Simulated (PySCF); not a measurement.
C2H9AsGa, charge +1, singlet, at a GFN2-xTB geometry (such geometries of metal compounds can be far from the true shape).

Input for PySCF:
```python
from pyscf import gto, scf, dft

mol = gto.M(
    atom='''
Ga   -0.043402    1.185008    0.334711
C     1.512558    1.852714   -0.812236
H     2.412471    1.289721   -0.543432
H     1.681333    2.920374   -0.644268
H     1.272462    1.678753   -1.866255
C    -1.617068    1.034383    1.632201
H    -2.494869    0.681342    1.081120
H    -1.833167    2.006082    2.085894
H    -1.359497    0.311482    2.413279
As    0.061531   -1.682306   -0.477728
H     0.509172   -2.760117    0.444783
H     0.886502   -2.209876   -1.596771
H    -1.132389   -2.459490   -0.905152
''',
    basis='sto-3g',
    charge=1,
    spin=0,
    verbose=4,
)

mf = dft.RKS(mol)
mf.xc = 'b3lyp5'
mf.kernel()
```

Problem. What does this run give for the HOMO-LUMO gap, number of basis functions, nuclear repulsion energy, HOMO energy, total energy, Mulliken (on the basis functions themselves) charges in atom order?

Solution. 
```
Property                                                                                                                                                                                  Value
------------------------------------------------------------------  ---------------------------------------------------------------------------------------------------------------------------
HOMO-LUMO gap                                                                                                                                                                           2.37 eV
number of basis functions                                                                                                                                                                    55
nuclear repulsion energy                                                                                                                                                            478.9118 Eh
HOMO energy                                                                                                                                                                            -8.01 eV
total energy                                                                                                                                                                      -4192.9712 Eh
Mulliken (on the basis functions themselves) charges in atom order  Ga1 0.64, C2 -0.34, H3 0.11, H4 0.12, H5 0.11, C6 -0.34, H7 0.11, H8 0.12, H9 0.11, As10 0.33, H11 0.01, H12 0.01, H13 0.01
```
